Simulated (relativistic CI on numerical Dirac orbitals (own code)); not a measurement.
Energy levels of No XXVII

These numbers are calculated, not measured: Dirac-Coulomb-Breit CI, orbitals from a KLI potential per configuration, model QED (radiative potential, 1s self-energy scaled to tabulated hydrogen-like ionisation energies), unscaled Slater integrals (own radial code, finite nucleus).

Configurations in the expansion (outside the closed core [Kr] 4d10): 4f14.5s2.5p6.5d8, 4f14.5s2.5p6.5d7.5f, 4f14.5s2.5p5.5d9, 4f14.5s2.5p6.5d7.6s, 4f14.5s2.5p6.5d7.5g, 4f14.5s.5p6.5d9, 4f14.5s2.5p5.5d8.5f, 4f14.5s2.5p6.5d7.6p, 4f14.5s2.5p6.5d6.5f.6s, 4f14.5s2.5p5.5d8.5g, 4f14.5s2.5p6.5d6.6s.6p, 4f14.5s.5p6.5d8.5f, 4f14.5s2.5p6.5d7.6d, 4f14.5s2.5p5.5d8.6s, 4f14.5s2.5p6.5d7.6f, 4f14.5s2.5p6.5d7.7p, 4f14.5s2.5p5.5d8.6d, 4f13.5s2.5p6.5d9, 4f14.5p6.5d9.5f, 4f14.5s2.5p6.5d6.6s2, 4f14.5s2.5p6.5d5.5f.6s2, 4f14.5s2.5p6.5d5.5g.6s2, 4f14.5s2.5p5.5d6.5f.6s2, 4f14.5p6.5d10, 4f14.5p5.5d10.5f, 4f14.5p6.5d9.6s, 4f14.5p5.5d10.6s, 4f14.5p5.5d9.5f.6s. Double excitations out of closed p, d and f shells are left out; levels of such configurations are missing from the list, as are those of other unlisted configurations, and high levels can miss mixing partners. These lack a partner that the ground configuration has and come out too high: 4f14.5s2.5p5.5d8.5g, 4f14.5s2.5p5.5d8.6d.

The lowest level is 4f14.5s2.5p6.5d8 3F_4, with 86 % of that term; Hund's rules for 4f14.5s2.5p6.5d8 give 3F with J = 4, in agreement.

| No. | Configuration | Term | J | E (cm⁻¹) | % | jj configuration (%) |
| --- | --- | --- | --- | --- | --- | --- |
| 1 | 4f14.5s2.5p6.5d8 | 3F | 4 | 0 | 86 | 5d5/2^4 (99) |
| 2 | 4f14.5s2.5p6.5d8 | 1D | 2 | 19712 | 48 | 5d5/2^4 (99) |
| 3 | 4f14.5s2.5p6.5d8 | 3P | 0 | 67948 | 53 | 5d5/2^4 (98) |
| 4 | 4f14.5s2.5p6.5d8 | 3F | 3 | 156743 | 99 | 5d3/2^3 5d5/2^5 (99) |
| 5 | 4f14.5s2.5p6.5d8 | 3P | 2 | 177126 | 50 | 5d3/2^3 5d5/2^5 (99) |
| 6 | 4f14.5s2.5p6.5d8 | 3P | 1 | 185686 | 99 | 5d3/2^3 5d5/2^5 (99) |
| 7 | 4f14.5s2.5p6.5d8 | 1G | 4 | 189408 | 86 | 5d3/2^3 5d5/2^5 (99) |
| 8 | 4f14.5s2.5p6.5d8 | 3F | 2 | 330339 | 60 | 5d3/2^2 5d5/2^6 (99) |
| 9 | 4f14.5s2.5p6.5d8 | 1S | 0 | 388340 | 53 | 5d3/2^2 5d5/2^6 (98) |
| 10 | 4f14.5s2.5p5.5d9 | 1D° | 2 | 1226512 | 40 | 5p3/2^3 5d5/2^5 (77) |
| 11 | 4f14.5s2.5p5.5d9 | 3F° | 4 | 1228124 | 86 | 5p3/2^3 5d5/2^5 (86) |
| 12 | 4f14.5s2.5p5.5d9 | 3D° | 3 | 1233803 | 44 | 5p3/2^3 5d5/2^5 (54) |
| 13 | 5d7(2G).5f | 3G° | 4 | 1260340 | 28 | 5d5/2^3 5f5/2 (94) |
| 14 | 5d7(4F).5f | 5G° | 5 | 1263036 | 34 | 5d5/2^3 5f5/2 (86) |
| 15 | 5d7(2G).5f | 3P° | 2 | 1272729 | 26 | 5d5/2^3 5f5/2 (92) |
| 16 | 5d7(2P).5f | 3D° | 1 | 1275608 | 36 | 5d5/2^3 5f5/2 (66) |
| 17 | 5d7(4F).5f | 5G° | 6 | 1275870 | 30 | 5d5/2^3 5f5/2 (76) |
| 18 | 5d7(2D).5f | 3F° | 2 | 1281657 | 45 | 5d5/2^3 5f5/2 (88) |
| 19 | 5d7(4F).5f | 3I° | 7 | 1282615 | 30 | 5d5/2^3 5f5/2 (92) |
| 20 | 5d7(2G).5f | 3F° | 3 | 1283846 | 24 | 5d5/2^3 5f5/2 (61) |
| 21 | 5d7(2P).5f | 3G° | 4 | 1292005 | 30 | 5d5/2^3 5f5/2 (89) |
| 22 | 5d7(2P).5f | 3F° | 3 | 1297988 | 35 | 5d5/2^3 5f5/2 (87) |
| 23 | 5d7(4F).5f | 3H° | 6 | 1304004 | 43 | 5d5/2^3 5f7/2 (76) |
| 24 | 5d7(4F).5f | 5I° | 8 | 1305713 | 57 | 5d5/2^3 5f7/2 (99) |
| 25 | 5d7(2D).5f | 3P° | 0 | 1310430 | 55 | 5d5/2^3 5f5/2 (96) |
| 26 | 5d7(2P).5f | 3D° | 1 | 1313471 | 34 | 5d5/2^3 5f5/2 (45) |
| 27 | 5d7(4F).5f | 5H° | 7 | 1316773 | 40 | 5d5/2^3 5f7/2 (91) |
| 28 | 5d7(4F).5f | 3D° | 2 | 1317470 | 36 | 5d5/2^3 5f7/2 (92) |
| 29 | 5d7(2P).5f | 3G° | 5 | 1319414 | 33 | 5d5/2^3 5f7/2 (54) |
| 30 | 5d7(2D).5f | 3F° | 3 | 1322989 | 32 | 5d5/2^3 5f5/2 (85) |
| 31 | 5d7(2D).5f | 3G° | 4 | 1329675 | 31 | 5d5/2^3 5f5/2 (59) |
| 32 | 5d7(2D).5f | 3P° | 1 | 1332425 | 36 | 5d5/2^3 5f5/2 (69) |
| 33 | 5d7(2D).5f | 3D° | 2 | 1333398 | 32 | 5d5/2^3 5f5/2 (80) |
| 34 | 5d7(4F).6s | 5F | 5 | 1340747 | 61 | 5d5/2^3 6s (98) |
| 35 | 5d7(2P).5f | 3G° | 5 | 1340990 | 33 | 5d5/2^3 5f5/2 (52) |
| 36 | 5d7(2H).5f | 3D° | 3 | 1347490 | 19 | 5d5/2^3 5f7/2 (51) |
| 37 | 5d7(2P).5f | 3F° | 4 | 1350733 | 29 | 5d5/2^3 5f7/2 (66) |
| 38 | 5d7(2D).5f | 3H° | 6 | 1357224 | 47 | 5d5/2^3 5f7/2 (95) |
| 39 | 5d7(4F).6s | 3F | 4 | 1358746 | 42 | 5d5/2^3 6s (99) |
| 40 | 5d7(2D).5f | 3F° | 4 | 1367395 | 38 | 5d5/2^3 5f7/2 (74) |
| 41 | 5d7(4F).5f | 5D° | 4 | 1372719 | 25 | 5d5/2^3 5f7/2 (69) |
| 42 | 4f14.5s2.5p6.5d7.5f | 3H° | 5 | 1373294 | 22 | 5d5/2^3 5f7/2 (50) |
| 43 | 5d7(2P).6s | 3P | 2 | 1374095 | 51 | 5d5/2^3 6s (99) |
| 44 | 5d7(2D).5f | 3P° | 2 | 1375274 | 29 | 5d5/2^3 5f7/2 (84) |
| 45 | 4f14.5s2.5p6.5d7.5f | 3D° | 2 | 1376784 | 17 | 5d5/2^3 5f7/2 (34) |
| 46 | 5d7(2G).5f | 3P° | 1 | 1378847 | 29 | 5d5/2^3 5f7/2 (66) |
| 47 | 5d7(2P).6s | 3P | 1 | 1380968 | 31 | 5d5/2^3 6s (99) |
| 48 | 5d7(2D).5f | 3G° | 5 | 1387662 | 39 | 5d5/2^3 5f7/2 (92) |
| 49 | 5d7(2D).6s | 3D | 3 | 1388316 | 50 | 5d5/2^3 6s (97) |
| 50 | 4f14.5s2.5p5.5d9 | 3D° | 2 | 1388410 | 25 | 5p3/2^3 5d3/2^3 5d5/2^6 (41) |
| 51 | 5d7(2D).5f | 3D° | 3 | 1389627 | 28 | 5d5/2^3 5f7/2 (78) |
| 52 | 5d7(2D).5f | 3G° | 3 | 1396271 | 25 | 5d5/2^3 5f7/2 (56) |
| 53 | 4f14.5s2.5p5.5d9 | 3P° | 1 | 1398199 | 26 | 5p3/2^3 5d3/2^3 5d5/2^6 (56) |
| 54 | 5d7(2D).6s | 1D | 2 | 1399051 | 28 | 5d5/2^3 6s (97) |
| 55 | 4f14.5s2.5p5.5d9 | 3P° | 0 | 1401269 | 62 | 5p3/2^3 5d3/2^3 5d5/2^6 (62) |
| 56 | 5d7(4F).5f | 5G° | 3 | 1404003 | 47 | 5d3/2^3 5d5/2^4 5f5/2 (88) |
| 57 | 5d7(4F).5f | 5G° | 4 | 1415418 | 42 | 5d3/2^3 5d5/2^4 5f5/2 (87) |
| 58 | 5d7(4F).5f | 5F° | 2 | 1418045 | 29 | 5d3/2^3 5d5/2^4 5f5/2 (86) |
| 59 | 4f14.5s2.5p5.5d9 | 3F° | 3 | 1419304 | 29 | 5p3/2^3 5d3/2^3 5d5/2^6 (53) |
| 60 | 5d7(4P).5f | 5D° | 2 | 1433617 | 25 | 5d3/2^3 5d5/2^4 5f5/2 (92) |
| 61 | 5d7(4F).5f | 5I° | 6 | 1433804 | 29 | 5d3/2^3 5d5/2^4 5f5/2 (85) |
| 62 | 5d7(2D).5f | 3D° | 1 | 1433874 | 37 | 5d3/2^3 5d5/2^4 5f5/2 (42) |
| 63 | 5d7(4F).5f | 5H° | 5 | 1434146 | 27 | 5d3/2^3 5d5/2^4 5f5/2 (85) |
| 64 | 5d7(4P).5f | 3D° | 1 | 1435286 | 28 | 5d3/2^3 5d5/2^4 5f5/2 (64) |
| 65 | 5d7(2F).5f | 3H° | 4 | 1437336 | 52 | 5d3/2^3 5d5/2^4 5f5/2 (95) |
| 66 | 5d7(2H).5f | 1D° | 2 | 1437543 | 21 | 5d3/2^3 5d5/2^4 5f5/2 (86) |
| 67 | 5d7(4P).5f | 5D° | 0 | 1439246 | 50 | 5d3/2^3 5d5/2^4 5f5/2 (69) |
| 68 | 5d7(2P).5f | 3G° | 3 | 1439668 | 34 | 5d3/2^3 5d5/2^4 5f5/2 (81) |
| 69 | 5d7(2H).5f | 3L° | 7 | 1443617 | 35 | 5d3/2^3 5d5/2^4 5f5/2 (94) |
| 70 | 5d7(2H).5f | 3K° | 6 | 1444876 | 27 | 5d3/2^3 5d5/2^4 5f5/2 (92) |

Energies count from the lowest computed level; ° marks odd parity. Percentages are summed over parent terms; the parents shown are those of the largest component, closed shells are left out there. Filled j subshells are mostly left out of the jj labels.

The mean weight of the leading LS term, summed over parents, in these 70 levels is 40 %, and that of the leading jj configuration (from the same eigenvectors) 80 %, so jj coupling describes them better and the LS labels are nominal.

At this charge energies of transitions that change n are usually good to better than 1 %, and those within a shell (Δn = 0) to a few per cent. Terms inside the open d or f shell come out 10 to 20 % too wide with unscaled integrals.

LS names give the leading component of a level, which can be under half, so a name can repeat, a term be missing and a line seem to break the LS rules.

The run behind this took 10 s (wall time) on one thread of Arm Neoverse V1. The host was shared, so the time is rough.
